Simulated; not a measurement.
Start from `CC(C)[NH][Ti]([Cl])([Cl])[Cl]` and change one element to get `CC(C)[NH][Hf]([Cl])([Cl])[Cl]`.

PBE0-D4/def2-TZVP geometries, multiplicity 1. Each molecule was computed in one conformer, which needn't be the lowest.

Elements past krypton have def2 core potentials. Scalar relativity is left out up to krypton.

| property | `CC(C)[NH][Ti]([Cl])([Cl])[Cl]` |
| --- | --- |
| HOMO energy (PBE/def2-TZVPP) / eV | -6.55 |
| HOMO energy (ωB97M-V/def2-TZVPP) / eV | -10.09 |
| zero-point energy (PBE0-D4/def2-TZVP) / kJ/mol | 300.6 |
| LUMO energy (PBE0/def2-TZVPP) / eV | -2.95 |
| HOMO–LUMO gap (PBE0/def2-TZVPP) / eV | 4.90 |
| HOMO–LUMO gap (ωB97M-V/def2-TZVPP) / eV | 9.31 |

Problem. What does the change do to each property? (Estimate.)

Solution. The program gave:
```json
{"property": "HOMO energy (PBE/def2-TZVPP) / eV", "`CC(C)[NH][Hf]([Cl])([Cl])[Cl]`": "-6.29", "shift": "0.26"}
{"property": "HOMO energy (ωB97M-V/def2-TZVPP) / eV", "`CC(C)[NH][Hf]([Cl])([Cl])[Cl]`": "-9.86", "shift": "0.23"}
{"property": "zero-point energy (PBE0-D4/def2-TZVP) / kJ/mol", "`CC(C)[NH][Hf]([Cl])([Cl])[Cl]`": "297.9", "shift": "-2.7"}
{"property": "LUMO energy (PBE0/def2-TZVPP) / eV", "`CC(C)[NH][Hf]([Cl])([Cl])[Cl]`": "-1.52", "shift": "1.43"}
{"property": "HOMO–LUMO gap (PBE0/def2-TZVPP) / eV", "`CC(C)[NH][Hf]([Cl])([Cl])[Cl]`": "6.08", "shift": "1.18"}
{"property": "HOMO–LUMO gap (ωB97M-V/def2-TZVPP) / eV", "`CC(C)[NH][Hf]([Cl])([Cl])[Cl]`": "10.45", "shift": "1.14"}
```

With PBE0 the HOMO rises by 0.26 eV and the LUMO rises by 1.43 eV, so the gap widens by about 1.17 eV. PBE moves the HOMO by 0.26 eV and ωB97M-V by 0.23 eV.

Positive LUMOs are unbound, so they and the gaps depend on the basis.

Wall-clock times of runs on species here (16 atoms): PBE0-D4/def2-TZVPP single point (2 runs), 10 to 12 s each; B97M-V/def2-TZVPP single point (2 runs), 14 to 16 s each; wB97M-V/def2-TZVPP single point (2 runs), 17 to 22 s each; PBE0-D4/def2-TZVP relaxation (2 runs), 56 to 73 s each; PBE0-D4/def2-TZVP vibrational analysis (2 runs), 3.8 to 4.6 min each. They ran on one NVIDIA H100 GPU, with 5 threads of AMD EPYC 7R13. The hosts and some GPUs were shared, so the times are rough. The program was a development build.
